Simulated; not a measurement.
Pu, configuration [Rn] 5f6 7s2.

All-electron calculation, scalar-relativistic Kohn-Sham, exchange-only r2SCAN, spin-polarised, spherical densities, finite nucleus; open shells are filled with parallel spins first (spin-orbit coupling, left out, can overturn this in heavy ions); meta-GGA in the generalised Kohn-Sham scheme; Fermi nuclear charge, rms radius 5.8948 fm. Program: a radial shooting solver on a logarithmic mesh with Libxc functionals.

Energy parts (hartree):
total: -29546.9094
kinetic: 35024.7886
electron-nucleus: -75058.4228
Hartree: 10971.9135
exchange: -485.1887

Orbitals (lengths in bohr, moments of r in powers of bohr; r(90%) holds 90 % of the orbital's charge):
orbital  occ.  eigenvalue (hartree)  r(90%)
1s down     1             -4494.835  0.0245
1s up       1             -4494.835  0.0245
2s down     1             -848.7396  0.0868
2s up       1             -848.7390  0.0868
2p down     3             -700.0908  0.0851
2p up       3             -700.0905  0.0851
3s up       1             -216.2993   0.210
3s down     1             -216.2687   0.210
3p up       3             -175.0975   0.221
3p down     3             -175.0656   0.221
3d up       5             -140.3300   0.208
3d down     5             -140.3060   0.208
4s up       1             -56.06822   0.442
4s down     1             -56.05307   0.442
4p up       3             -42.56423   0.481
4p down     3             -42.55403   0.481
4d up       5             -29.27753   0.511
4d down     5             -29.26504   0.511
4f up       7             -15.37236   0.526
4f down     7             -15.34616   0.526
5s up       1             -12.55006   0.907
5s down     1             -12.45369   0.903
5p up       3              -8.37024    1.03
5p down     3              -8.23338    1.02
5d up       5              -4.00046    1.23
5d down     5              -3.82526    1.23
6s up       1              -1.87033    2.02
6s down     1              -1.70340    2.07
6p up       3              -0.86671    2.55
6p down     3              -0.74491    2.64
7s up       1              -0.12869    6.22
7s down     1              -0.10741    6.90
5f up       6              -0.08538    2.30
6d up       0              -0.02966    5.51
7p down     0              -0.01063    9.22

The highest occupied level is 5f up at -2.323 eV. The spin density at the nucleus is 21.0 e/bohr^3 (1s 0.2, 2s -0.9, 3s -22.9, 4s 28.8, 5s -106.8, 6s 87.1, 7s 35.5). Summed over all electrons, <r^2> = 103.0 bohr^2, which gives a Langevin (diamagnetic) susceptibility term of -81.6 x 10^-6 cm^3/mol. The density falls to 0.001 e/bohr^3 at r = 5.33 bohr.

The run behind this needed 0.35 s of wall time on one thread (processor not recorded).
